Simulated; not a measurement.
Values are calculated unless marked as measured or tabulated.
The einsteinium ion Es2+ inside a hard spherical wall (all orbitals vanish at R), configuration held at [Rn] 5f11 and not refilled when levels cross. Code: a radial shooting solver on a logarithmic mesh with Libxc functionals. Model: scalar-relativistic Kohn-Sham, LDA (Slater exchange, VWN5 correlation), spin-unpolarised, spherical densities, point nucleus. Eigenvalues in eV, with the zero of energy where the potential of the charges vanishes at infinity; a dash marks a level that is unbound or too diffuse for the functional's potential to be trusted. A positive occupied level is held by the wall or, in an anion where self-interaction has pushed it up, behind a barrier. The pressure on the wall is -dE/dV.

[
 {"R (bohr)": "free", "E (hartree)": "-33813.9545", "kinetic (hartree)": "41295.739", "e(5d)": "-146.07", "e(6s)": "-73.168", "e(6p)": "-39.380", "e(5f)": "-19.292", "e(7s, empty)": "-15.693", "e(6d, empty)": "-13.304", "pressure (GPa)": "0"},
 {"R (bohr)": "20", "E (hartree)": "-33813.9545", "kinetic (hartree)": "41295.739", "e(5d)": "-146.07", "e(6s)": "-73.168", "e(6p)": "-39.380", "e(5f)": "-19.292", "e(7s, empty)": "-15.693", "e(6d, empty)": "-13.304", "pressure (GPa)": "< 0.0001"},
 {"R (bohr)": "15", "E (hartree)": "-33813.9545", "kinetic (hartree)": "41295.739", "e(5d)": "-146.07", "e(6s)": "-73.168", "e(6p)": "-39.380", "e(5f)": "-19.292", "e(7s, empty)": "-15.693", "e(6d, empty)": "-13.304", "pressure (GPa)": "< 0.0001"},
 {"R (bohr)": "10", "E (hartree)": "-33813.9545", "kinetic (hartree)": "41295.739", "e(5d)": "-146.07", "e(6s)": "-73.168", "e(6p)": "-39.380", "e(5f)": "-19.292", "e(7s, empty)": "-15.692", "e(6d, empty)": "-13.303", "pressure (GPa)": "< 0.0001"},
 {"R (bohr)": "6", "E (hartree)": "-33813.9539", "kinetic (hartree)": "41295.746", "e(5d)": "-146.03", "e(6s)": "-73.136", "e(6p)": "-39.353", "e(5f)": "-19.257", "e(7s, empty)": "-15.274", "e(6d, empty)": "-13.105", "pressure (GPa)": "0.0882"},
 {"R (bohr)": "4", "E (hartree)": "-33813.8917", "kinetic (hartree)": "41296.269", "e(5d)": "-144.66", "e(6s)": "-72.024", "e(6p)": "-38.312", "e(5f)": "-17.995", "e(7s, empty)": "-8.657", "e(6d, empty)": "-10.002", "pressure (GPa)": "22.4"},
 {"R (bohr)": "3.5", "E (hartree)": "-33813.7388", "kinetic (hartree)": "41297.381", "e(5d)": "-142.63", "e(6s)": "-70.411", "e(6p)": "-36.643", "e(5f)": "-16.120", "e(7s, empty)": "-1.137", "e(6d, empty)": "-6.416", "pressure (GPa)": "103"},
 {"R (bohr)": "2", "E (hartree)": "-33802.6483", "kinetic (hartree)": "41351.368", "e(5d)": "-99.379", "e(6s)": "-29.620", "e(6p)": "16.334", "e(5f)": "26.866", "e(7s, empty)": "159.35", "e(6d, empty)": "74.623", "pressure (GPa)": "19200"},
 {"R (bohr)": "1.5", "E (hartree)": "-33760.1460", "kinetic (hartree)": "41522.445", "e(5d)": "-27.716", "e(6s)": "76.252", "e(6p)": "155.09", "e(5f)": "108.55", "e(7s, empty)": "480.32", "e(6d, empty)": "252.81", "pressure (GPa)": "190000"}
]

Timing: 9 timed runs behind this took 0.18 to 0.23 s of wall time each (median 0.22 s), on one thread (processor not recorded).
